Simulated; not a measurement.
Cn, configuration [Rn] 5f14 6d10 7s2 (a chosen configuration; the ground configuration is not known).

Calculated with a radial shooting solver on a logarithmic mesh with Libxc functionals: non-relativistic Kohn-Sham, exchange-only PBE, spin-polarised, spherical densities, point nucleus; relativity is left out, which matters for an element this heavy.

Energy parts (eV):
part                   energy
total             -1113915.46
kinetic            1113915.46
electron-nucleus  -2640702.74
Hartree             429010.82
exchange            -16139.00

Orbitals (lengths in bohr, moments of r in powers of bohr; r(90%) holds 90 % of the orbital's charge):
orbital  occ.  eigenvalue (eV)       <r^4>  r(90%)      <r^2>   <1/r>
1s          2        -151138.0   1.482e-07  0.0239  0.0002428   111.4
2s          2        -27285.04  0.00002247  0.0857   0.003674   26.64
2p          6        -26568.69  0.00001377  0.0759   0.002684   26.70
3s          2        -7347.831   0.0006802   0.200    0.02150   10.68
3p          6        -6981.810   0.0005786   0.192    0.01943   10.65
3d         10        -6297.366   0.0003547   0.171    0.01444   10.63
4s          2        -2068.604     0.01143   0.402    0.09034   5.026
4p          6        -1888.053     0.01130   0.401    0.08894   4.961
4d         10        -1548.454     0.01065   0.397    0.08435   4.839
4f         14        -1069.614    0.008530   0.378    0.07168   4.663
5s          2        -502.0206      0.1617   0.776     0.3424   2.483
5p          6        -422.9106      0.1812   0.800     0.3598   2.402
5d         10        -279.0067      0.2367   0.858     0.4035   2.228
5f         14         -94.7084      0.4673    1.02     0.5349   1.896
6s          2         -77.5519       3.219    1.64      1.509   1.122
6p          6         -51.4909       4.684    1.80      1.791   1.026
6d         10         -11.3017       18.57    2.52      3.245  0.7744
7s          2          -4.2234       336.7    5.28      14.09  0.3573

The highest occupied level is 7s at -4.223 eV. Summed over all electrons, <r^2> = 91.66 bohr^2, which gives a Langevin (diamagnetic) susceptibility term of -72.6 x 10^-6 cm^3/mol. The density falls to 0.001 e/bohr^3 at r = 4.80 bohr. The electron density at the nucleus is 1.021e+06 e/bohr^3. Virial ratio -V/T = 2.00000.

Run time: the run behind this took 0.31 s on one thread (processor not recorded).
